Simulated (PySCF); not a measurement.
Electron correlation in Re⁺ (rhenium, charge +1)

[Xe] 4f14 5d5 6p1, high-spin 7P determinant (an excited configuration). All numbers are calculated (PySCF 2.14, scalar relativity by spin-free X2C-1e, in x2c-TZVPPall (11s7p7d3f1g, 97 functions)). Frozen: [Xe] 4f14; 6 electrons correlated.

```csv
level,correlation energy (mhartree)
CCSD,-68.77
(T),-1.36
CCSD(T),-70.13
```

Diagnostics: T1 = 0.014, D1 = 0.0451, largest double amplitude 0.066.

Question: Is a single reference adequate?

Answer: Yes, within this model without spin-orbit coupling: T1 lies below 0.03 and no double amplitude reaches 0.07.

The basis was made for the ground configuration and has no added diffuse functions, which can raise the energy of the promoted electron.
